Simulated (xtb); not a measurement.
xtb input (GFN2-xTB):

```bash
xtb mol.xyz --gfn 2 --sp --chrg 1 --uhf 1
```
mol.xyz:
```
3

Hg     0.00000000     0.00000000     0.00000000
Cl     0.00000000     0.00000000     2.27953453
Cl    -0.00000000    -0.00000000    -2.27953453
```

Output:

```
-----------------------------------------------------------
     |                   =====================                   |
     |                           x T B                           |
     |                   =====================                   |
     |                         S. Grimme                         |
     |          Mulliken Center for Theoretical Chemistry        |
     |                    University of Bonn                     |
      -----------------------------------------------------------

   xtb is free software: you can redistribute it and/or modify it under
   the terms of the GNU Lesser General Public License as published by
   the Free Software Foundation, either version 3 of the License, or
   (at your option) any later version.

   xtb is distributed in the hope that it will be useful,
   but WITHOUT ANY WARRANTY; without even the implied warranty of
   MERCHANTABILITY or FITNESS FOR A PARTICULAR PURPOSE.  See the
   GNU Lesser General Public License for more details.

   Cite this work as:
   * C. Bannwarth, E. Caldeweyher, S. Ehlert, A. Hansen, P. Pracht,
     J. Seibert, S. Spicher, S. Grimme, WIREs Comput. Mol. Sci., 2020, 11,
     e01493. DOI: 10.1002/wcms.1493

   for GFN2-xTB:
   * C. Bannwarth, S. Ehlert and S. Grimme., J. Chem. Theory Comput., 2019,
     15, 1652-1671. DOI: 10.1021/acs.jctc.8b01176
   for GFN1-xTB:
   * S. Grimme, C. Bannwarth, P. Shushkov, J. Chem. Theory Comput., 2017,
     13, 1989-2009. DOI: 10.1021/acs.jctc.7b00118
   for GFN0-xTB:
   * P. Pracht, E. Caldeweyher, S. Ehlert, S. Grimme, ChemRxiv, 2019, preprint.
     DOI: 10.26434/chemrxiv.8326202.v1
   for GFN-FF:
   * S. Spicher and S. Grimme, Angew. Chem. Int. Ed., 2020, 59, 15665-15673.
     DOI: 10.1002/anie.202004239

   for ALPB and GBSA implicit solvation:
   * S. Ehlert, M. Stahn, S. Spicher, S. Grimme, J. Chem. Theory Comput.,
     2021, 17, 4250-4261. DOI: 10.1021/acs.jctc.1c00471

   for ddCOSMO and CPCM-X implicit solvation:
   * M. Stahn, S. Ehlert, S. Grimme, J. Phys. Chem. A,
     2023, XX, XXXX-XXXX. DOI: 10.1021/acs.jpca.3c04382

   for DFT-D4:
   * E. Caldeweyher, C. Bannwarth and S. Grimme, J. Chem. Phys., 2017,
     147, 034112. DOI: 10.1063/1.4993215
   * E. Caldeweyher, S. Ehlert, A. Hansen, H. Neugebauer, S. Spicher,
     C. Bannwarth and S. Grimme, J. Chem. Phys., 2019, 150, 154122.
     DOI: 10.1063/1.5090222
   * E. Caldeweyher, J.-M. Mewes, S. Ehlert and S. Grimme, Phys. Chem. Chem. Phys.
     2020, 22, 8499-8512. DOI: 10.1039/D0CP00502A

   for sTDA-xTB:
   * S. Grimme and C. Bannwarth, J. Chem. Phys., 2016, 145, 054103.
     DOI: 10.1063/1.4959605

   in the mass-spec context:
   * V. Asgeirsson, C. Bauer and S. Grimme, Chem. Sci., 2017, 8, 4879.
[...]
        11                         -0.3144244              -8.5559
        12                         -0.2347911              -6.3890
        13                         -0.2338179              -6.3625
       ...                                ...                  ...
        22                          0.3997354              10.8774
      -------------------------------------------------------------
                  HL-Gap            0.1631024 Eh            4.4382 eV
             Fermi-level           -0.6447226 Eh          -17.5438 eV

 SCC (total)                   0 d,  0 h,  0 min,  0.004 sec
 SCC setup                      ...        0 min,  0.000 sec (  2.276%)
 Dispersion                     ...        0 min,  0.000 sec (  0.673%)
 classical contributions        ...        0 min,  0.000 sec (  0.328%)
 integral evaluation            ...        0 min,  0.001 sec ( 19.432%)
 iterations                     ...        0 min,  0.002 sec ( 49.143%)
 molecular gradient             ...        0 min,  0.001 sec ( 24.778%)
 printout                       ...        0 min,  0.000 sec (  3.094%)

         :::::::::::::::::::::::::::::::::::::::::::::::::::::
         ::                     SUMMARY                     ::
         :::::::::::::::::::::::::::::::::::::::::::::::::::::
         :: total energy              -9.369103359393 Eh    ::
         :: gradient norm              0.019061382587 Eh/a0 ::
         :: HOMO-LUMO gap              4.438242666472 eV    ::
         ::.................................................::
         :: SCC energy                -9.371722906633 Eh    ::
         :: -> isotropic ES            0.156398480751 Eh    ::
         :: -> anisotropic ES         -0.006556176511 Eh    ::
         :: -> anisotropic XC         -0.006632428030 Eh    ::
         :: -> dispersion             -0.001895099519 Eh    ::
         :: repulsion energy           0.002619547239 Eh    ::
         :: add. restraining           0.000000000000 Eh    ::
         :: total charge               1.000000000000 e     ::
         :::::::::::::::::::::::::::::::::::::::::::::::::::::

           -------------------------------------------------
          |                Property Printout                |
           -------------------------------------------------

    * Orbital Energies and Occupations

         #    Occupation            Energy/Eh            Energy/eV
      -------------------------------------------------------------
         1        2.0000           -1.2922623             -35.1642
         2        2.0000           -1.2818801             -34.8817
         3        2.0000           -0.7947853             -21.6272
         4        2.0000           -0.6972542             -18.9733
         5        2.0000           -0.6972542             -18.9733
         6        1.9972           -0.6910884             -18.8055
         7        1.5014           -0.6855009             -18.6534
         8        1.5014           -0.6855009             -18.6534 (HOMO)
         9                         -0.5223985             -14.2152 (LUMO)
        10                         -0.3144244              -8.5559
        11                         -0.3144244              -8.5559
        12                         -0.2347911              -6.3890
        13                         -0.2338179              -6.3625
        14                         -0.2338179              -6.3625
        15                         -0.2317889              -6.3073
Note: The following floating-point exceptions are signalling: IEEE_UNDERFLOW_FLAG IEEE_DENORMAL
normal termination of xtb
        16                         -0.2317889              -6.3073
        17                         -0.2317888              -6.3073
        18                         -0.2317888              -6.3073
        19                         -0.2310494              -6.2872
       ...                                ...                  ...
        22                          0.3997354              10.8774
      -------------------------------------------------------------
                  HL-Gap            0.1631024 Eh            4.4382 eV
             Fermi-level           -0.6447226 Eh          -17.5438 eV

     #   Z          covCN         q      C6AA      α(0)
     1  80 Hg       1.635     0.434   268.168    28.411
     2  17 Cl       0.817     0.283    91.031    14.596
     3  17 Cl       0.817     0.283    91.031    14.596

 Mol. C6AA /au·bohr⁶  :       1253.989194
 Mol. C8AA /au·bohr⁸  :      82345.980959
 Mol. α(0) /au        :         57.602654

Wiberg/Mayer (AO) data.
largest (>0.10) Wiberg bond orders for each atom

 ---------------------------------------------------------------------------
     #   Z sym  total        # sym  WBO       # sym  WBO       # sym  WBO
 ---------------------------------------------------------------------------
     1  80 Hg   1.828 --     2 Cl   0.914     3 Cl   0.914
     2  17 Cl   1.393 --     1 Hg   0.914     3 Cl   0.479
     3  17 Cl   1.393 --     1 Hg   0.914     2 Cl   0.479
 ---------------------------------------------------------------------------

Topologies differ in total number of bonds
Writing topology from bond orders to xtbtopo.mol

molecular dipole:
                 x           y           z       tot (Debye)
 q only:        0.000       0.000      -0.000
   full:        0.000       0.000      -0.000       0.000
molecular quadrupole (traceless):
                xx          xy          yy          xz          yz          zz
 q only:       -5.248       0.000      -5.248       0.000       0.000      10.497
  q+dip:       -6.032       0.000      -6.032       0.000       0.000      12.064
   full:       -4.404       0.000      -4.404       0.000       0.000       8.808

           -------------------------------------------------
          | TOTAL ENERGY               -9.369103359393 Eh   |
          | GRADIENT NORM               0.019061382587 Eh/α |
          | HOMO-LUMO GAP               4.438242666472 eV   |
           -------------------------------------------------

------------------------------------------------------------------------
------------------------------------------------------------------------
 total:
 SCF:
```
